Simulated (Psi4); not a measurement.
Cl$_{2}$CrO$_{2}$ (SMILES [O]=[Cr](=[O])([Cl])[Cl]), singlet, geometry from GFN2-xTB (such geometries of metal compounds can be far from the true shape).

Input for Psi4:
```
memory 2 GB

molecule {
0 1
  Cr    0.36161990   -0.06306063    0.11655214
  O     1.44045237   -0.59234025   -0.86408389
  O     0.79045337    0.20330658    1.58311746
  Cl   -0.38616068    1.66825371   -0.64495912
  Cl   -1.17419951   -1.39615227    0.14204619
}

set basis pcseg-2

energy('b3lyp')
print_variables()
```

Problem. What does this run give for the total energy, dipole moment, nuclear repulsion energy, number of basis functions?

Solution. 
```
Item                                Result
-------------------------  ---------------
total energy               -2115.592038 Ha
dipole moment                       1.04 D
nuclear repulsion energy       501.7588 Eh
number of basis functions              184
```

Problem. Roughly what does it cost on one core?

Solution. around 28 core-seconds (rough).
